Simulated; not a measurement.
Results of a calculation; reference values are marked as such.
U4+, 88 electrons, occupied as [Rn] 5f2 (the NIST ground configuration). Level of theory: scalar-relativistic Kohn-Sham, B86b exchange with PBE correlation, spin-unpolarised, spherical densities, finite nucleus; Fermi nuclear charge, rms radius 5.8571 fm (a radial shooting solver on a logarithmic mesh with Libxc functionals).

Radial electron density D(r) = 4 pi r^2 rho(r):

r (bohr),D(r) (e/bohr)
0.002198,56.75
0.003002,77.52
0.004102,100.2
0.005559,120.0
0.007595,131.8
0.01038,130.5
0.01406,120.5
0.01921,118.1
0.02624,140.4
0.03557,173.4
0.04859,176.0
0.06638,147.2
0.09069,153.8
0.1229,173.3
0.1679,127.8
0.2294,109.4
0.3109,123.4
0.4247,73.02
0.5802,41.60
0.7864,33.32
1.074,17.67
1.468,10.34
2.005,4.826
2.717,1.000
3.712,0.06505
5.072,0.001008

D(r) has 4 maxima, at r = 0.00856, 0.0424, 0.118, 0.292 bohr, and minima at 0.0173, 0.0748, 0.208 bohr, inside which lie 1.84, 10.85, 30.06 electrons.

The run behind this took 0.24 s of wall time on one thread of Arm Neoverse N1. The host was shared with other jobs, which can slow a run.
